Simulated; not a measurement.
C₄H₁₄Al₂O₂, triplet, geometry from GFN2-xTB of the parent state (such geometries of metal compounds can be far from the true shape) (a higher spin typed on purpose: for a closed-shell molecule this is an excited state); PBE/STO-3G.

The input:
Input:
```yaml
crystal:
  periodic: [false, false, false]
  atoms:
    - {symbol: Al, position_ang: [1.39945989, 0.03024722, -0.00093552]}
    - {symbol: Al, position_ang: [-1.39945989, -0.03024722, 0.00093552]}
    - {symbol: O, position_ang: [-0.02594587, 1.20046310, 0.00049791]}
    - {symbol: H, position_ang: [-0.04655351, 2.15390639, -0.00009484]}
    - {symbol: C, position_ang: [2.32675737, 0.04789795, 1.76131640]}
    - {symbol: H, position_ang: [2.99709786, -0.81021845, 1.85383065]}
    - {symbol: H, position_ang: [1.68453308, 0.03902273, 2.64616284]}
    - {symbol: H, position_ang: [2.96914623, 0.92740210, 1.85077888]}
    - {symbol: C, position_ang: [2.32429823, 0.05262761, -1.76442556]}
    - {symbol: H, position_ang: [3.00396762, -0.79830224, -1.85477182]}
    - {symbol: H, position_ang: [2.95681205, 0.93890324, -1.85781076]}
    - {symbol: H, position_ang: [1.68110833, 0.03372054, -2.64841273]}
    - {symbol: O, position_ang: [0.02594587, -1.20046310, -0.00049791]}
    - {symbol: H, position_ang: [0.04655351, -2.15390639, 0.00009484]}
    - {symbol: C, position_ang: [-2.32429823, -0.05262761, 1.76442556]}
    - {symbol: H, position_ang: [-2.95681205, -0.93890324, 1.85781076]}
    - {symbol: H, position_ang: [-3.00396762, 0.79830224, 1.85477182]}
    - {symbol: H, position_ang: [-1.68110833, -0.03372054, 2.64841273]}
    - {symbol: C, position_ang: [-2.32675737, -0.04789795, -1.76131640]}
    - {symbol: H, position_ang: [-2.96914623, -0.92740210, -1.85077888]}
    - {symbol: H, position_ang: [-1.68453308, -0.03902273, -2.64616284]}
    - {symbol: H, position_ang: [-2.99709786, 0.81021845, -1.85383065]}
basis:
  gaussian:
    orbitals: STO-3G
hamiltonian:
  xc: pbe
magnetization: {spin_polarized: false, initial_magnetization: 2}
```

The log (banner, timings and long lists left out):

```
Functional definition: PBE
809 factors; integrals over basis functions are off by at most 7.7e-5 eV
mean field evaluation 1: about -21374.8532 eV, gradient 3.0e1 eV
mean field evaluation 2: about -21374.7093 eV, gradient 3.0e1 eV
mean field evaluation 4: about -21377.3814 eV, gradient 6.8e0 eV
mean field evaluation 8: about -21377.5589 eV, gradient 1.2e-1 eV
mean field evaluation 16: about -21377.5571 eV, gradient 1.1e-3 eV
mean field evaluation 32: about -21375.2234 eV, gradient 4.0e0 eV
mean field evaluation 64: about -21376.6896 eV, gradient 2.2e0 eV
mean field evaluation 96: about -21375.6036 eV, gradient 1.3e0 eV
mean field evaluation 128: about -21376.6722 eV, gradient 4.9e0 eV
mean field evaluation 160: about -21373.2421 eV, gradient 2.7e0 eV
mean field -21377.55707016 eV, -785.6107320998 hartree, gradient 3.2e-6 eV, S^2 2.000000; 18 other end points of the search recorded, 0 dependent functions left out
reference -21377.55710730 eV, -785.6107334647 hartree; 41, 39 occupied and 21, 23 virtual orbitals, 809 factors
Total energy: -21377.55710730 eV, -785.6107334647 hartree
```
